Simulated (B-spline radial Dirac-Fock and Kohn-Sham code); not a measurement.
Binding energies of Ra³⁷⁺

System: Ra³⁷⁺ in the configuration [Kr] 4d10 4f5; nuclear rms radius 5.7211 fm (A = 226).

These are calculated numbers from an atomic code on a B-spline grid; the model is ΔSCF Dirac-Fock with Breit, self-energy and vacuum polarisation, finite nucleus, configuration average. Correlation energy is missing from these numbers. Energies are counted from the vacuum level.

All terms are in eV, carry their sign (relaxation lowers the binding energy) and add up to the binding energy; ⟨r⟩ is the mean radius of the orbital in the initial state.

| subshell | −ε (Koopmans) | relaxation | Breit | QED | binding energy | ⟨r⟩ (bohr) |
| --- | --- | --- | --- | --- | --- | --- |
| K | 106075.4 | -76.84 | -411.61 | -218.79 | 105368.2 | 0.015 |
| L1 | 20815.2 | -37.14 | -50.60 | -35.20 | 20692.3 | 0.060 |
| L2 | 20066.2 | -42.51 | -83.27 | -2.06 | 19938.3 | 0.049 |
| L3 | 16986.7 | -37.38 | -46.40 | -4.38 | 16898.5 | 0.059 |
| M1 | 6292.5 | -13.70 | -10.37 | -8.37 | 6260.0 | 0.156 |
| M2 | 5955.8 | -14.92 | -17.14 | -0.75 | 5923.0 | 0.147 |
| M3 | 5240.2 | -12.78 | -9.12 | -1.19 | 5217.1 | 0.164 |
| M4 | 4706.0 | -15.57 | -7.76 | 0.57 | 4683.3 | 0.142 |
| M5 | 4558.9 | -14.79 | -5.26 | 0.20 | 4539.1 | 0.147 |
| N1 | 2529.0 | -2.65 | -2.92 | -2.42 | 2521.0 | 0.330 |
| N2 | 2377.0 | -2.79 | -4.71 | -0.20 | 2369.3 | 0.328 |
| N3 | 2170.9 | -2.23 | -2.41 | -0.34 | 2165.9 | 0.356 |
| N4 | 1925.7 | -2.48 | -1.88 | 0.15 | 1921.5 | 0.348 |
| N5 | 1885.1 | -2.28 | -1.20 | 0.05 | 1881.7 | 0.356 |
| N6,7 | 1588.9 | -2.75 | -0.24 | 0.11 | 1586.0 | 0.335 |

For the deepest level, K (1s), the Breit terms make up -0.391 % of the binding energy, QED -0.208 % and orbital relaxation -0.073 %.

Going to the tabulated ground configuration of the next ion removes an electron from N6,7 (4f), computed at 1586.0 eV. NIST lists 1610 ± 80 eV as the ionisation energy of this species (theoretical), +24.01 eV from the computed value, within the stated uncertainty.
